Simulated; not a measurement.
Reactions of C2H3OSb (`C#C[O][SbH2]`).

Gas-phase electronic energies from the program, PBE0-D4/def2-TZVP geometries. CBS: MP2 limit from def2 TZ/QZ plus the TZ coupled-cluster correction, frozen cores. This one scheme is used for every species. Elements past krypton have def2 core potentials. For Sb outer-core shells are correlated without core-valence functions, which leaves a few kJ/mol of doubt a bond. One conformer a species, not always the lowest.

Q: Order these by ΔE at CCSD(T)/CBS, lowest first. (An estimate is asked.)
A. `C#C[O][SbH2]` + `F[SiH2][SiH2]Cl` → `Cl[SiH2][SbH2]` + `C#CO[SiH2]F`
B. `C#C[O][SbH2]` + `N[SiH](O)F` → `N[SiH](F)[O][SbH2]` + `C#CO`
C. `C#C[O][SbH2]` + `C[SiH](C)[AlH2]` → `C[SiH]([AlH2])[SbH2]` + `C#COC`
D. `C#C[O][SbH2]` + `C[C@@H]1O[C@H]1C` → `C[C@H]1O[C@@H]1[SbH2]` + `C#COC`
E. `C#C[O][SbH2]` + CH₃SH → `C[S][SbH2]` + `C#CO`
F. `C#C[O][SbH2]` + NH₃ → `[NH2][SbH2]` + `C#CO`

A: A (-32.2 kcal/mol), E (-6.1 kcal/mol), B (+1.6 kcal/mol), C (+7.3 kcal/mol), F (+10.5 kcal/mol), D (+25.2 kcal/mol).

Largest T1 diagnostic: 0.015, for `C#C[O][SbH2]`.

Wall times of runs on species here: PBE0-D4/def2-TZVP vibrational analysis (12 runs), 7.5 s to 4.3 min each. They ran on 2 to 4 threads of various AMD EPYC, Arm Neoverse and Intel Xeon processors (where recorded). Some shared hosts; development build.
